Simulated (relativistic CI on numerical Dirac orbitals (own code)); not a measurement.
Radial Dirac CI calculation of Ge6+: levels, rates and radial parameters.

Command:

```sh
python run_levels.py task.json out
```

Input:

```
atom Ge  Z=32  charge=6  electrons=26
nucleus A=74  rms_radius_fm=4.0742
hamiltonian dirac-coulomb  breit=on  qed=on  c_scale=1
orbitals kli  potential=per-configuration
slater_scale 1
correlation none
mixing on
configurations
  [Ar] 3d8
  [Ar] 3d7 4s
  [Ne] 3s2 3p5 3d9
  [Ar] 3d7 4p
  [Ar] 3d7 4d
  [Ne] 3s2 3p4 3d10
  [Ne] 3s 3p6 3d9
  [Ar] 3d7 5s
  [Ar] 3d7 5p
  [Ar] 3d7 4f
  [Ar] 3d7 5d
  [Ar] 3d6 4s2
  [Ar] 3d7 6s
  [Ar] 3d7 6p
  [Ar] 3d7 5f
  [Ar] 3d7 5g
  [Ar] 3d7 6d
  [Ar] 3d6 4s 4p
  [Ar] 3d6 4p2
  [Ne] 3p6 3d10
  [Ne] 3s2 3p5 3d8 4s
  [Ar] 3d6 4s 4d
  [Ne] 3s2 3p5 3d8 4p
  [Ar] 3d6 4p 4d
end
```

Hardware: one thread of Neoverse-V1, on a shared host. Rates were computed among at most 500 levels.

Question: How large is the problem, and how long does it take?

Answer: 4959 determinants at the lowest M give 4959 levels; 226 SCF iterations in all; about 6.5 s of CPU and 0.24 GiB at the peak.
